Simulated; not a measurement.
Harmonic frequencies (cm⁻¹) at PBE0-D4/def2-TZVP from the program: 50, 119, 168, 192, 231, 459, 484, 592, 600, 666, 678, 731, 788, 917, 925, 941, 960, 998, 1047, 1396, 1943, 2195, 2237, 2245, 3068, 3130, 3895.

Each molecule was computed in one conformer, which needn't be the lowest.

Task: Which molecule is it?
A. `C[O][SbH][SiH3]`
B. `FB(S)[SiH2][SiH3]`
C. `[SiH3]C[O][SbH2]`
D. `[OH][SbH][CH2][SiH3]`

Result: D.

Wall-clock times of runs on species here: PBE0-D4/def2-TZVP vibrational analysis (4 runs), 2.3 to 3 min each. They ran on 4 threads of Arm Neoverse V1 or virtual AMD Turin (where recorded). Some shared hosts; development build.
